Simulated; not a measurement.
Reactions of `BNC(C)F`.

Calculated with an electronic-structure code (gas phase, PBE0-D4/def2-TZVP geometries, no zero-point term in ΔE). CCSD(T)/CBS adds triple-zeta CCSD(T) − MP2 to the extrapolated MP2 energy (def2 sets, frozen cores). This one scheme is used for every species. Functionals use def2-TZVPP. One conformer a species, not always the lowest. Close contacts that the SMILES don't draw, and that count in the energies: S···B 2.14 Å in `BCSBO`.

```csv
reaction,ωB97M-V (eV)
`BNC(C)F` + `CSBO` → `BCSBO` + `CC(N)F`,1.12
`BNC(C)F` + H₂S → `CC(F)S` + `BN`,0.10
`BNC(C)F` + `C[SiH2]N[SiH3]` → `BN([SiH3])[SiH2]C` + `CC(N)F`,0.12
`BNC(C)F` + `OC[SiH2]Cl` → `BOC[SiH2]Cl` + `CC(N)F`,-0.08
`BNC(C)F` + HCl → `BCl` + `CC(N)F`,0.46
`BNC(C)F` + `OBF` → `BOBF` + `CC(N)F`,0.27
```

(1) Give the CCSD(T)/CBS values in the same order. (An estimate is asked.)

Largest T1 diagnostic: 0.014, for `BCSBO`.

Answers

(1) The calculation gave: 1.12, 0.10, 0.11, -0.09, 0.46, 0.26 eV.

Wall times of runs on species here: PBE0-D4/def2-TZVP vibrational analysis (13 runs), 1.5 s to 4.3 min each. They ran on 2 to 4 threads of various AMD EPYC, Arm Neoverse and Intel Xeon processors (where recorded), plus one NVIDIA H100 GPU for one of the runs. Some shared hosts and GPUs; development build.
